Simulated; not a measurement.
## Abstraction of Cl: CH2ClF + BF2 → CH2F + BClF2

Species: CH2ClF (chlorofluoromethane) `FCCl`, singlet; BF2 `F[B]F`, doublet; CH2F `[CH2]F`, doublet; BClF2 (chlorodifluoroborane) `FB(F)Cl`, singlet. A radical takes Cl: the energy is the difference in strength between the C–Cl bond broken and the B–Cl bond made.

Shapes, held fixed at every level: PBE0-D4/def2-TZVP. Programs: an electronic-structure code. The zero-point and thermal change to 298 K, harmonic and unscaled (PBE0-D4/def2-TZVP), is -6.0 kJ/mol.

| level | kind | ΔH(298 K) (kJ/mol) | less CCSD(T)/CBS estimate | core time (sum over the molecules) |
| --- | --- | --- | --- | --- |
| MP2/def2-SVP | perturbation theory | -175.1 | -19.5 | – |
| SPW92/def2-TZVPP | LDA | -144.2 | +11.4 | 6.4 s |
| BHLYP-D4/def2-TZVPP | global hybrid | -167.2 | -11.6 | 9.1 s |
| B2PLYP/def2-TZVPP | double hybrid | -157.9 | -2.3 | 14 s |
| CCSD(T)/def2-SVP | coupled cluster or CI | -179.3 | -23.7 | 6.6 s |
| CCSD/def2-SVP | coupled cluster or CI | -181.7 | -26.1 | – |
| CCSD(T)/def2-TZVPP | coupled cluster or CI | -159.1 | -3.5 | 42 s |
| CCSD(T)/CBS estimate | coupled cluster or CI | -155.6 | 0.0 | 2.9 min |

The highest level, CCSD(T)/CBS estimate, gives ΔH(298 K) = -155.6 kJ/mol; the levels span -181.7 to -144.2. The column of differences is taken from that level and isn't an error. No measured value is set beside it here. Open shells run unrestricted. The CBS estimate extrapolates MP2 from def2-TZVPP and def2-QZVPP and adds CCSD(T) − MP2 in the triple-zeta set, cores frozen. Core time is wall time times threads, on shared x86 and Arm servers, and rough.

Timing: 24 of the runs behind this (inputs of 3 to 5 atoms) took 0.35 to 17 s of wall time each (median 1.3 s), on 2 to 4 threads of Arm Neoverse V2 (where recorded). For example: CCSD(T)/def2-SVP single point (4 runs), 0.35 to 1.3 s each; PBE0-D4/def2-TZVP vibrational analysis (4 runs), 7 to 17 s each. This isn't a like-for-like benchmark. Some hosts were shared with other jobs. The program was a development build.
